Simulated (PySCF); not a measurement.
**Static response to an electric field**

Species: C2H12Si4.
Geometry (GFN2-xTB, Å), atoms numbered from 1 in this order:
```
atom  x, y, z in Å
C1     2.805   -0.083   -0.312
C2     1.406   -0.344    0.237
Si3    0.428    1.265    0.704
Si4   -1.347    0.474   -0.625
Si5   -3.430    0.030    0.276
Si6    0.221   -1.238   -1.012
H7     3.302   -1.015   -0.579
H8     2.757    0.539   -1.204
H9     3.425    0.430    0.423
H10    1.525   -0.967    1.130
H11    1.192    2.456    0.313
H12    0.256    1.389    2.159
H13   -1.563    1.316   -1.826
H14   -4.313   -0.687   -0.647
H15   -3.315   -0.801    1.477
H16   -4.155    1.240    0.670
H17    0.875   -1.385   -2.319
H18   -0.077   -2.613   -0.584
```

Level: wB97X-D/def2-SVPD (PySCF), static field, nuclei fixed, core orbitals frozen in the response. The polarisability tensor in these axes (au):

```
x   171.45  -1.10  -2.45
y    -1.10 129.76  11.93
z    -2.45  11.93 120.74
```

Question: Give the principal values, the mean and the anisotropy Δα = √{½[(α1 − α2)² + (α2 − α3)² + (α1 − α3)²]}.

Answer: Principal values 112.46, 137.85 and 171.64 au; mean 140.65 au = 20.84 Å³ = 23.19 × 10⁻⁴⁰ C²·m²/J; Δα = 51.43 au (37 % of the mean).

Question: What is the dipole moment, and where does it point?

Answer: (0.54, -0.09, 0.07) D, 0.55 D in size, pointing from the negative to the positive side. Measured along this direction, the outermost atoms are H16 and H14 at the negative end and H9 and H7 at the positive end.

Question: Sum over states: ᾱ = Σ f/ω², ω in Eh. What share falls to these 8 lowest TDDFT singlets (eV, f)? 5.46, 0.0069; 5.63, 0.0425; 5.99, 0.0145; 6.11, 0.0204; 6.24, 0.0006; 6.29, 0.0317; 6.58, 0.1534; 6.67, 0.1823.

Answer: They add up to 8.13 au, 5.8 % of the 140.65 au; the largest single term is 3.04 au, from the state at 6.67 eV. Terms in order: 0.17, 0.99, 0.30, 0.40, 0.01, 0.59, 2.63, 3.04 au. Higher excitations give the rest. The strengths listed sum to 0.452.

Question: Molar refractivity from α?

Answer: Lorentz–Lorenz: R = (4π/3)N_A α = 2.5225 cm³/(mol·Å³) × 20.84 Å³ = 52.6 cm³/mol, in the limit of long wavelengths.

Question: What would n − 1 = 2πNα be for an ideal gas of these molecules at 273.15 K and 1 atm, electronic part alone?

Answer: N = p/kT = 2.6868 × 10¹⁹ cm⁻³, so n − 1 = 2π × N × 20.84 × 10⁻²⁴ cm³ = 3518 × 10⁻⁶ at long wavelengths, for an ideal gas.

Question: Give the eigenvalues of the traceless quadrupole moment Θ = ½Σq(3rr − r²1), origin at the centre of nuclear charge.

Answer: -1.24, -0.83, 2.07 D·Å. The values depend on the origin, since the dipole doesn't vanish. The electronic extent ⟨r²⟩ about the same centre is 1738 bohr², a root-mean-square distance of 2.47 Å for the 80 electrons.

Question: Orientational against electronic polarisability at 298 K (dilute gas, rigid molecules)?

Answer: In Gaussian units μ²/3kT = 2.48 Å³ against 20.84 Å³, a ratio of 0.12; the Debye molar polarisation (4π/3)N_A(α + μ²/3kT) is 58.8 cm³/mol, leaving out the vibrational part.

Geometry: GFN2-xTB; no solvent, vibrations or thermal averaging.

The pairwise dispersion term of wB97X-D wasn't added to the energies; at a given geometry it leaves orbitals and properties as they are.

Timing: the TDDFT wB97X-D/def2-SVPD run behind this (18 atoms in its input) took 1.8 min of wall time on one thread of Intel Xeon at 2.5 GHz, with a peak memory of 1 GiB. The host was shared, so the time is rough.
